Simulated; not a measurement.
Problem. Bh+, 106 electrons, occupied as [Rn] 5f14 6d4 7s2 (the NIST ground configuration). Calculated with a radial shooting solver on a logarithmic mesh with Libxc functionals: scalar-relativistic Kohn-Sham, exchange-only r2SCAN, spin-polarised, spherical densities, finite nucleus; open shells are filled with parallel spins first (spin-orbit coupling, left out, can overturn this in heavy ions); meta-GGA in the generalised Kohn-Sham scheme; Fermi nuclear charge, rms radius 5.97 fm (estimated from 0.836 A^(1/3) + 0.57 fm). Some entries of the table are withheld. Estimate them.

orbital  occ.  eigenvalue (eV)  <r> (bohr)  r(max) (bohr)
1s down     1        -170047.3     0.01069       0.005937
1s up       1        -170047.3     0.01069       0.005937
2s up       1        -33904.08     0.04482        0.03746
2s down     1        -33903.93     0.04482        0.03746
2p up       3        -26274.80     0.04411        0.03389
2p down     3        -26274.67     0.04411        0.03389
3s up       1        -8988.576      0.1164         0.1076
3s down     1        -8988.571      0.1164         0.1076
3p up       3        -6932.710      0.1246         0.1146
3p down     3        -6932.701      0.1246         0.1146
3d up       5        -5555.678      0.1146        0.09472
3d down     5        -5555.604      0.1146        0.09472
4s up       1        -2510.361      0.2488         0.2385
4s down     1        -2510.274      0.2488         0.2385
4p up       3        -1842.080      0.2754         0.2629
4p down     3        -1842.020      0.2754         0.2629
4d up       5        -1314.733      0.2845         0.2655
4d down     5        -1314.646      0.2845         0.2655
4f up       7        -807.1197      0.2721         0.2254
4f down     7        -807.0309      0.2720         0.2254
5s up       1        -623.1957      0.4986         0.4804
5s down     1        -622.9078      0.4987         0.4804
5p up       3        -406.0044      0.5706         0.5436
5p down     3        -405.7825      0.5708         0.5437
5d up       5        -218.2215      0.6495         0.6001
5d down     5        -218.0433      0.6494         0.6003
6s up       1        -108.1358       1.062         0.9802
6s down     1        -106.9498       1.051         0.9766
6p up       3         -54.4331       1.340          1.195
6p down     3         -51.6169       1.316          1.181
5f up       7         -45.3825      0.8330         0.6849
5f down     7         -44.8232      0.8244         0.6844
7s up       1         -15.4179       2.643            (1)
6d up       4         -13.5071       2.026          1.635
7s down     1         -12.4860       2.868            (2)
6d down     0          -9.6175       2.122          1.614

Solution. 
(1) 7s up r(max) (bohr): 2.343
(2) 7s down r(max) (bohr): 2.464

The calculation behind this took 0.44 s of wall time on one thread (processor not recorded).
